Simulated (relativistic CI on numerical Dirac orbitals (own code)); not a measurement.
**One change at a time: Rg55+**

Base calculation: Dirac-Coulomb-Breit CI, KLI orbitals optimised for each configuration, a model potential for QED, unscaled Slater integrals.

Configurations in the expansion (outside the closed core [Ar] 3d10): 4s2 4p6 4d10 4f10, 4s2 4p6 4d9 4f11, 4s2 4p6 4d8 4f12, 4s2 4p6 4d10 4f9 5s, 4s2 4p5 4d10 4f11, 4s2 4p6 4d10 4f8 5s2, 4s2 4p4 4d10 4f12, 4s 4p6 4d10 4f11, 4s2 4p5 4d9 4f12, 4p6 4d10 4f12, 4s 4p6 4d9 4f12. Levels of other configurations are missing.

Variants: (1) Breit term removed; (2) only the first configuration. Shifts of the energy above 4s2 4p6 4d10 4f10 5I_8, in cm⁻¹, for the lowest level and the first level of each name with at least 55 % of one term (blank where a level changes its place among those of its configuration and J or its character, or is not in the variant):

```tsv
Level	Base	Δ(1)	Δ(2)
4s2 4p6 4d10 4f10 5I_8	0	0	0
4s2 4p6 4d10 4f10 5I_7	287369	+5517	-174
4s2 4p6 4d10 4f10 3L_9	363977	+13103	-1535
4s2 4p6 4d10 4f10 3M_10	396988	+17006	-2564
4s2 4p6 4d10 4f10 5I_6	601376	+11226	+962
4s2 4p6 4d10 4f10 5F_2	656912	+5764	+4782
4s2 4p6 4d10 4f10 3M_9	682136	+22131	-2186
```

At this charge energies of transitions that change n are usually good to better than 1 %, and those within a shell (Δn = 0) to a few per cent.

Ionisation energy from the two ground configurations alone: base 3303.04 eV; Breit term removed 3303.75 eV.

LS names give the leading component of a level, which can be under half, so a name can repeat, a term be missing and a line seem to break the LS rules.

Timing: 3 timed runs behind this needed 0.08 to 1.5 s of wall time each, on one thread (processor not recorded).
